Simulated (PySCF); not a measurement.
## Correlation energy of Po (polonium, neutral)

[Xe] 4f14 5d10 6s1 6p4 7s1, high-spin 5P determinant (an excited configuration). All numbers are calculated (PySCF 2.14, a scalar-relativistic core potential, in aug-cc-pVTZ-PP with ECP60MDF). Frozen: 5s2 5p6 5d10; 6 electrons correlated.

MP2 pair energies summed by pair of shells (mhartree):

```json
{"pair": "6p-6p", "energy": "-48.95", "share (%)": "63.6"}
{"pair": "6p-7s", "energy": "-20.24", "share (%)": "26.3"}
{"pair": "6s-6p", "energy": "-7.49", "share (%)": "9.7"}
{"pair": "6s-7s", "energy": "-0.23", "share (%)": "0.3"}
```

Total MP2 correlation energy: -76.91 mhartree.

Same-spin part -22.26 and opposite-spin part -54.65 mhartree; SCS-MP2 scales them by 1/3 and 6/5 to -73.00 mhartree.

Spin-orbit coupling is strong in this species, so the high-spin LS determinant is a model state.
